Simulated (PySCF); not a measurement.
Several molecules and their computed UV-vis stick spectra, shuffled. Level of theory: TDDFT PBE0/def2-SVPD, vertical, gas phase, core orbitals frozen in the response in PySCF. Geometries: GFN2-xTB; one conformer of each isolated species. Triplets are in the Tamm–Dancoff approximation. Ions are computed without counter-ions or solvent.

A. `C=C(Cl)COC(=O)OC`
B. `[SiH3]OC1COC1`
C. `O=C([O-])C#CC(F)=C(F)F`
D. `CPc1ccc(F)cc1`

Lowest singlet levels (six at most, fewer where fewer were computed) with oscillator strengths:

1. 3.91 eV (f 0.000); 4.40 eV (f 0.176); 4.62 eV (f 0.013); 4.65 eV (f 0.011); 4.79 eV (f 0.001); 5.04 eV (f 0.004); T1 3.09 eV
2. 4.89 eV (f 0.008); 5.30 eV (f 0.197); 5.87 eV (f 0.004); 6.02 eV (f 0.017); 6.32 eV (f 0.007); 6.37 eV (f 0.080); T1 3.93 eV
3. 6.41 eV (f 0.006); 6.80 eV (f 0.002); 6.95 eV (f 0.005); 7.32 eV (f 0.019); 7.43 eV (f 0.001); 7.55 eV (f 0.001); T1 6.21 eV
4. 6.64 eV (f 0.000); 6.85 eV (f 0.256); 7.13 eV (f 0.000); 7.14 eV (f 0.000); 7.37 eV (f 0.000); 7.55 eV (f 0.000); T1 4.25 eV

Question: Match each spectrum to its molecule.

Answer: 1 = C, 2 = D, 3 = B, 4 = A.
- A: S1 at 6.64 eV, HOMO→LUMO+2 (66%), HOMO→LUMO+1 (29%); Löwdin shares by element: HOMO carbon 61% or more, chlorine 27%; LUMO carbon 65% or more, chlorine 10%, hydrogen 7% or more (atoms not listed hold the other 17%); HOMO -7.65 and LUMO -0.29 eV; point group Cs, 5 of its 6 listed states under f = 0.0005.
- B: S1 at 6.41 eV, HOMO→LUMO (91%); Löwdin shares by element: HOMO oxygen 58% or more, carbon 19% or more, hydrogen 5% or more (atoms not listed hold the other 18%); LUMO silicon 38%, hydrogen 30% or more (atoms not listed hold the other 32%); HOMO -7.43 and LUMO -0.02 eV.
- C: S1 at 3.91 eV, HOMO→LUMO+1 (89%); Löwdin shares by element: HOMO oxygen 63%, carbon 20% or more (atoms not listed hold the other 17%); LUMO carbon 76% or more (atoms not listed hold the other 24%); HOMO -2.48 and LUMO 2.65 eV.
- D: S1 at 4.89 eV, HOMO→LUMO (90%), HOMO-1→LUMO+1 (8%); Löwdin shares by element: HOMO phosphorus 39%, carbon 31% or more (atoms not listed hold the other 30%); LUMO carbon 70% or more (atoms not listed hold the other 30%); HOMO -6.64 and LUMO -0.71 eV.

Cost: 4 timed runs behind this (TDDFT PBE0/def2-SVPD; inputs of 10 to 17 atoms) needed 25 s to 1.7 min of wall time each, on one thread of Arm Neoverse N1 or Arm Neoverse V2 (where recorded). Some hosts were shared with other jobs.
